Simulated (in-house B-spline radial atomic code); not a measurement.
Orbital energies and mean radii along the 34-electron series, configuration [Ar] 3d10 4s2 4p4. The effective charge is n√(-2ε), a non-relativistic measure. Computed with an all-electron radial atomic-structure program (B-spline basis): non-relativistic Hartree-Fock, average of the configuration, point nuclei.

This level leaves out relativity, spin-orbit splitting included, which matters for heavy ions.

```csv
ion,Z,energy of 3p (Eh),mean radius of 3p (bohr),energy of 2s (Eh),mean radius of 2s (bohr),energy of 1s (Eh),mean radius of 1s (bohr),energy of 3s (Eh),mean radius of 3s (bohr),effective charge of 3p
Cm62+,96,-302.64,0.15087,-851.95,0.065639,-4196.18,0.015746,-313.38,0.15931,73.808
Bk63+,97,-310.94,0.14907,-872.62,0.064931,-4287.95,0.015583,-321.82,0.15745,74.813
Cf64+,98,?,?,?,?,?,?,?,?,?
Es65+,99,-327.87,0.1456,-914.72,0.06356,-4474.49,0.015266,-339.03,0.15386,76.822
Fm66+,100,?,?,?,?,?,?,?,?,?
Md67+,101,-345.25,0.14228,-957.83,0.062246,-4665.03,0.014961,-356.68,0.15044,78.832
```

(1) Fill in the row of Cf64+.

(2) Fill in the row of Fm66+.

(3) How does the screening of 3p change?

Answers

(1) energy of 3p (Eh): -319.35; mean radius of 3p (bohr): 0.14731; energy of 2s (Eh): -893.55; mean radius of 2s (bohr): 0.064238; energy of 1s (Eh): -4380.72; mean radius of 1s (bohr): 0.015423; energy of 3s (Eh): -330.37; mean radius of 3s (bohr): 0.15564; effective charge of 3p: 75.818.

(2) energy of 3p (Eh): -336.5; mean radius of 3p (bohr): 0.14392; energy of 2s (Eh): -936.15; mean radius of 2s (bohr): 0.062896; energy of 1s (Eh): -4569.26; mean radius of 1s (bohr): 0.015112; energy of 3s (Eh): -347.8; mean radius of 3s (bohr): 0.15213; effective charge of 3p: 77.827.

(3) Z less the effective charge goes from 22.19 at Z = 96 to 22.17 at Z = 101.

Run times: 6 timed runs behind this took 0.04 to 0.13 s of wall time each (median 0.07 s), on one thread (processor not recorded).
